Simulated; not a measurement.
Reactions of CH4AlFO, SMILES `C[O][AlH][F]`.

Calculated with an electronic-structure code (gas phase, PBE0-D4/def2-TZVP geometries, no zero-point term in ΔE). CCSD(T)/CBS adds triple-zeta CCSD(T) − MP2 to the extrapolated MP2 energy (def2 sets, frozen cores). This one scheme is used for every species. Functionals use def2-TZVPP. def2 core potentials past Kr. For Ga, I, In, Sn outer-core shells are correlated without core-valence functions, which leaves a few kJ/mol of doubt a bond. Scalar relativity is left out up to krypton. Each species was taken in one conformer, which may not be the lowest.

```
                                                                   reaction  CCSD/CBS(def2) (kcal/mol)  B2PLYP (kcal/mol)  PBE-D4 (kcal/mol)  CCSD(T)/CBS(def2) (kcal/mol)
`C[O][AlH][F]` + `Cl[SiH2]O[SiH2]Cl` → `C[O][AlH][Cl]` + `F[SiH2]O[SiH2]Cl`                       -6.2               -6.0               -4.6                          -5.9
`C[O][AlH][F]` + `[F][Ga]([Cl])[Cl]` → `[F][AlH][F]` + `C[O][Ga]([Cl])[Cl]`                       -7.4               -5.8               -6.0                          -7.8
                             `C[O][AlH][F]` + PH₃ → `[F][AlH][PH2]` + CH₃OH                       22.4               23.8               18.8                          21.8
                     `C[O][AlH][F]` + `C=CCl` → `C=[C](Cl)[AlH][F]` + CH₃OH                       30.8               31.7               28.4                          30.1
             `C[O][AlH][F]` + `BN[SiH2]NC` → `B[NH][AlH][O]C` + `CN[SiH2]F`                        5.2                5.5                3.6                           4.7
                   `C[O][AlH][F]` + `[SiH3]S` → `[F][AlH][S][SiH3]` + CH₃OH                        4.6                6.3                2.8                           4.0
                   `C[O][AlH][F]` + fluoromethane → `C[O][AlH][CH2]F` + H–F                       51.7               52.9               47.9                          51.0
      `C[O][AlH][F]` + `F[CH2][InH][I]` → `C[O][AlH][CH2]F` + `[F][InH][I]`                       28.6               28.2               26.0                          28.3
        `C[O][AlH][F]` + `S[SiH2][SnH3]` → `C[O][AlH][SiH2]S` + `[F][SnH3]`                       38.8               38.2               34.4                          38.3
                             `C[O][AlH][F]` + `BN` → `B[NH][AlH][O]C` + H–F                       29.1               31.5               27.2                          28.0
```

Largest T1 diagnostic: 0.014, for `[F][AlH][PH2]`.

Wall-clock times of runs on species here (2 to 14 atoms): PBE-D4/def2-TZVPP single point (26 runs), 0.2 to 4.5 s each on 2 to 4 threads; PBE0-D4/def2-TZVPP single point (26 runs), 0.15 to 5.5 s each on 2 to 4 threads; PBE0-D4/def2-TZVP relaxation (26 runs), 0.76 s to 2.6 min each on 2 to 4 threads; CCSD(T)/def2-TZVPP single point (26 runs), 0.25 s to 4.5 min each on 2 to 4 threads, plus one NVIDIA H100 GPU for 2 of the runs; PBE0-D4/def2-TZVP vibrational analysis (23 runs), 1.2 s to 3.9 min each on 2 to 4 threads. They ran on various AMD EPYC, Arm Neoverse and Intel Xeon processors (where recorded). Some hosts and some GPUs were shared, and the program was a development build.
